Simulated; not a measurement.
Species: Ra2+. Configuration: [Rn].

Calculated with a radial shooting solver on a logarithmic mesh with Libxc functionals: scalar-relativistic Kohn-Sham, PBE, spin-unpolarised, spherical densities, point nucleus.

Energy parts (Ry):
| part | energy |
|---|---|
| total | -49947.4761 |
| kinetic | 57793.4306 |
| electron-nucleus | -125593.8723 |
| Hartree | 18724.9158 |
| exchange-correlation | -871.9502 |

Orbitals (lengths in bohr, moments of r in powers of bohr; r(max) is where P^2 peaks):
| orbital | occ. | eigenvalue (Ry) | <r^2> | r(max) |
|---|---|---|---|---|
| 1s | 2 | -7662.720 | 0.0002957 | 0.008771 |
| 2s | 2 | -1408.962 | 0.004446 | 0.05161 |
| 2p | 6 | -1186.688 | 0.003896 | 0.04364 |
| 3s | 2 | -350.1871 | 0.02850 | 0.1458 |
| 3p | 6 | -287.7757 | 0.03012 | 0.1476 |
| 3d | 10 | -230.0645 | 0.02502 | 0.1204 |
| 4s | 2 | -86.60798 | 0.1333 | 0.3258 |
| 4p | 6 | -66.19761 | 0.1543 | 0.3463 |
| 4d | 10 | -44.44926 | 0.1700 | 0.3502 |
| 4f | 14 | -20.94403 | 0.1772 | 0.3080 |
| 5s | 2 | -18.73363 | 0.5979 | 0.6885 |
| 5p | 6 | -12.64460 | 0.7650 | 0.7652 |
| 5d | 10 | -5.99711 | 1.129 | 0.8809 |
| 6s | 2 | -3.47238 | 3.111 | 1.517 |
| 6p | 6 | -2.10642 | 4.767 | 1.828 |

The highest occupied level is 6p at -28.659 eV. The density falls to 0.001 e/bohr^3 at r = 3.92 bohr.

Run time: the run behind this took 0.22 s (wall time) on one thread (processor not recorded).
